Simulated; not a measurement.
Reactions of CH4ClGeNS (`SC=[N][GeH2][Cl]`).

Computed with an electronic-structure code on PBE0-D4/def2-TZVP structures; ΔE is electronic, products minus reactants. CCSD(T)/CBS adds triple-zeta CCSD(T) − MP2 to the extrapolated MP2 energy (def2 sets, frozen cores). This one scheme is used for every species, atoms too. Double bonds are as drawn, so ΔE can hold a change between cis and trans. Functionals use def2-TZVPP. No spin–orbit coupling; open shells (•) take unrestricted orbitals. Spin–orbit coupling would lower the free atoms: a little for C, Cl, S; clearly for Ge. For Ge outer-core shells are correlated without core-valence functions, so the limit isn't a true one: a few kJ/mol of doubt a bond, and 10 to 20 or more in all where bonds break to atoms. Scalar relativity is left out up to krypton. One conformer a species, not always the lowest.

```csv
reaction,CCSD(T)/CBS(def2) (kJ/mol)
`S/C=[N]/[GeH2][Cl]` + `CN[SiH2]Cl` → `C[N]([SiH2]Cl)[GeH2][Cl]` + `N=CS`,-11
`S/C=[N]/[GeH2][Cl]` → `[Cl][GeH]` + `N=CS`,126
`S/C=[N]/[GeH2][Cl]` → C• + Cl• + Ge• + 4 H• + N• + S•,?
`S/C=[N]/[GeH2][Cl]` + CH₃SH → `C[S][GeH2][Cl]` + `N=CS`,-40
`S/C=[N]/[GeH2][Cl]` + `N[SiH](Cl)Cl` → `[Cl][GeH2][NH][SiH](Cl)Cl` + `N=CS`,?
`S/C=[N]/[GeH2][Cl]` + `O[SiH2]F` → `F[SiH2][O][GeH2][Cl]` + `N=CS`,-35
`S/C=[N]/[GeH2][Cl]` + NH₃ → `[NH2][GeH2][Cl]` + `N=CS`,-2
`S/C=[N]/[GeH2][Cl]` + SiH₄ → `[SiH3][GeH2][Cl]` + `N=CS`,-3
```

(1) Fill in the missing values. (Estimate.)

Largest T1 diagnostic: 0.014, for `N=CS`.

## Answers

(1) Computed: `S/C=[N]/[GeH2][Cl]` → C• + Cl• + Ge• + 4 H• + N• + S•: +2931.0 kJ/mol; `S/C=[N]/[GeH2][Cl]` + `N[SiH](Cl)Cl` → `[Cl][GeH2][NH][SiH](Cl)Cl` + `N=CS`: -11.1 kJ/mol.

Wall times of runs on species here (3 to 13 atoms): PBE0-D4/def2-TZVPP single point (15 runs), 0.35 to 6.5 s each on 2 to 4 threads, plus one NVIDIA H100 GPU for 2 of the runs; PBE0-D4/def2-TZVP vibrational analysis (12 runs), 4.3 s to 3.4 min each on 2 to 4 threads. They ran on various AMD EPYC, Arm Neoverse and Intel Xeon processors (where recorded). Some hosts and some GPUs were shared, so the times are rough. The program was a development build.
